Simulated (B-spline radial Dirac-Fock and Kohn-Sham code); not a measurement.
**Cf³⁺: input and output of one calculation**

ΔSCF core binding energies without Breit or QED terms, calculated with a radial finite-basis atomic code. Keys: rel is the Hamiltonian (dirac, or spin-free x2c and nr, where L3 and M5 stand for the whole 2p and 3d shells), method is hf or an exchange,correlation pair (spin-unpolarised, also for the hole states), nuc the nuclear model, radius_factor scales its radius, rmax is the box in bohr, h the logarithmic mesh step, order the B-spline order, points the quadrature points per cell, c_factor scales the speed of light, and damp, ndamp, maxit and tol steer the iteration. The run stops when the commutator error falls below 10·tol·max(1, Z/10), or the numerical noise floor, and the energy has settled to about 1e-8 Ha; the virial ratio is −V/T.

Input (task.json):

```json
{"items": [{"Z": 98, "q": 3, "cfg": [[1, 0, 2], [2, 0, 2], [2, 1, 6], [3, 0, 2], [3, 1, 6], [3, 2, 10], [4, 0, 2], [4, 1, 6], [4, 2, 10], [4, 3, 14], [5, 0, 2], [5, 1, 6], [5, 2, 10], [5, 3, 9], [6, 0, 2], [6, 1, 6]], "A": 251, "rrms": 5.8435, "do": "settings", "holes": ["K", "L3", "M5"],
  "settings": [{"rel": "dirac", "method": "hf", "nuc": "gauss", "radius_factor": 1.0, "rmax": 45.0, "h": 0.22, "order": 5, "points": 10, "c_factor": 1.0, "maxit": 60, "damp": 0.5, "ndamp": 3, "tol": 1e-08}]}]}
```

Command: `python xray2_run.py task.json out`

Ground-state iterations:

```
iter   energy (Ha)        error
   1   -33031.47677163  3.54e+00
   2   -33048.40514016  6.69e-01
   3   -33057.50652029  1.91e-01
   4   -33058.22590561  6.44e-02
   5   -33058.30653706  1.98e-02
   6   -33058.31673595  7.01e-03
   7   -33058.31800332  1.74e-03
   8   -33058.31814977  5.34e-04
   9   -33058.31815943  3.35e-05
  10   -33058.31815947  5.08e-06
  11   -33058.31815947  1.58e-07
```

The ground state converged in 11 iterations, with total energy -33058.31816 Ha, virial ratio 1.78835 and highest orbital energy -39.40 eV. ΔSCF binding energies: K (1s) 135897.0 eV, L3 (2p3/2) 20014.5 eV, M5 (3d5/2) 4293.5 eV.
